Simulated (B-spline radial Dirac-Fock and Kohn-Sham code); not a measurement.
Energy-loss ionisation edge N6 (4f5/2) of Cm

System: atomic curium, configuration [Rn] 5f7 6d1 7s2. Level of theory: the first Born approximation with generalised oscillator strengths from a Dirac-Hartree-Slater potential (longitudinal and transverse terms; continuum final states only, so no white lines or fine structure); a radial finite-basis atomic code. The edge is taken at 484.0 eV (tabulated value).

Partial cross sections σ(β, Δ) in barn, integrated over a window Δ above the edge and up to the collection semi-angle β, for parallel illumination:

| E₀ (kV) | β (mrad) | Δ = 25 eV | Δ = 50 eV | Δ = 100 eV | Δ = 200 eV | Δ = 300 eV |
| --- | --- | --- | --- | --- | --- | --- |
| 60 | 5 | 26.5 | 74.2 | 522 | 2090 | 3180 |
| 60 | 20 | 108 | 301 | 2070 | 8820 | 14200 |
| 60 | 50 | 206 | 554 | 3170 | 13300 | 21800 |
| 60 | 100 | 276 | 735 | 3660 | 14800 | 24400 |
| 80 | 5 | ? | ? | ? | ? | ? |
| 80 | 10 | 59.9 | 169 | 1220 | 5150 | 8160 |
| 100 | 5 | 31.7 | 89.7 | 649 | 2680 | 4170 |
| 100 | 20 | 96.7 | 269 | 1810 | 7830 | 12700 |
| 100 | 50 | 168 | 450 | 2480 | 10300 | 17100 |
| 120 | 100 | 180 | 479 | 2420 | 9860 | 16300 |
| 300 | 5 | 37.4 | 107 | 796 | 3460 | 5590 |
| 300 | 10 | 55.9 | 157 | 1110 | 4850 | 7950 |
| 300 | 20 | 81.9 | 224 | 1380 | 5950 | 9840 |
| 300 | 100 | 113 | 301 | 1590 | 6560 | 10900 |

Q: Give the row for 80 kV and 5 mrad.

A: 29.8 b for 25 eV, 83.7 b for 50 eV, 599 b for 100 eV, 2440 b for 200 eV, 3760 b for 300 eV.

Values without a named source are computed, but for edge energies of neutral atoms, which are taken from tables.
